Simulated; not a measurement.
Two structures of C₂H₈AlNO, singlet, reached by relaxing down either side of one saddle point (PBE0-D4/def2-TZVP). Energies are electronic, without zero-point energy. Computed with an electronic-structure code (basis: def2-TZVPP and def2-QZVPP); correlated methods freeze the cores. Extrapolation: Hartree–Fock as exp(−7.88 √X), correlation as X^−2.97. First:

Al1  (-0.846, -0.584, 0.340)
C2  (0.736, 0.421, 0.881)
C3  (1.541, 1.038, -0.263)
N4  (-1.276, -0.744, -1.371)
H5  (-0.741, -0.336, -2.120)
O6  (-1.804, -1.304, 1.546)
H7  (0.418, 1.200, 1.584)
H8  (1.373, -0.244, 1.476)
H9  (0.939, 1.740, -0.849)
H10  (1.907, 0.277, -0.958)
H11  (2.415, 1.589, 0.097)
H12  (-2.067, -1.240, -1.746)
H13  (-2.594, -1.814, 1.382)
(Å)

Second:

```
atom    x (Å)    y (Å)    z (Å)
 Al1  -1.4367  -0.9360  -0.1019
  C2   0.3594   0.8727  -0.1997
  C3   1.7658   0.6354   0.3085
  N4  -2.6546  -0.0328  -0.8087
  H5   0.1283   0.2087  -1.0526
  O6  -0.2893  -1.9513   0.6214
  H7   0.1886   1.8705  -0.6053
  H8  -0.3761   0.8023   0.6223
  H9   2.4945   0.7704  -0.4929
 H10   1.8712  -0.3768   0.7001
 H11   2.0127   1.3386   1.1061
 H12  -3.5980  -0.3498  -0.9854
 H13  -0.4660  -2.8519   0.8883
```

(1) Which bonds change from the first to the second?

(2) Give the saddle point's structure and its height above each. (To be estimated.)

The T1 diagnostic stays at or below 0.018.

## Answers

(1) C₂H₈AlNO ([CH3][CH2][Al]([NH2])[OH]) → AlNH₂O ([NH][Al][OH]) + C₂H₆ (CC); bonds formed: C2–H5; bonds broken: Al1–C2, N4–H5.

(2) Computed: 3.227 eV above the first and 0.531 eV above the second (CCSD(T) at an estimated basis limit (MP2 extrapolated from triple and quadruple zeta, plus CCSD(T) − MP2 in triple zeta)).
Al1  (-1.099, -0.852, 0.148)
C2  (0.209, 0.852, 0.307)
C3  (1.617, 0.568, -0.202)
N4  (-1.750, -0.207, -1.263)
H5  (-0.681, 0.645, -0.630)
O6  (-0.779, -1.896, 1.437)
H7  (-0.015, 1.922, 0.306)
H8  (0.120, 0.591, 1.377)
H9  (1.688, 0.793, -1.268)
H10  (1.891, -0.483, -0.076)
H11  (2.371, 1.163, 0.318)
H12  (-2.412, -0.333, -2.009)
H13  (-1.160, -2.765, 1.554)
(Å)

Labels in which every atom is bracketed show which atoms are joined, not bond orders.

For scale, one of the runs: CCSD(T)/def2-TZVPP, 278 basis functions, launched by `dft run in.yaml --threads 8 --pin off --events-out ev --progress --plain --max-ram 19148MiB`. Time: 120 s of wall clock on 8 CPU threads of a Oxide Virtual Turin-like; the host was shared. Peak host memory: 7.9 GiB.
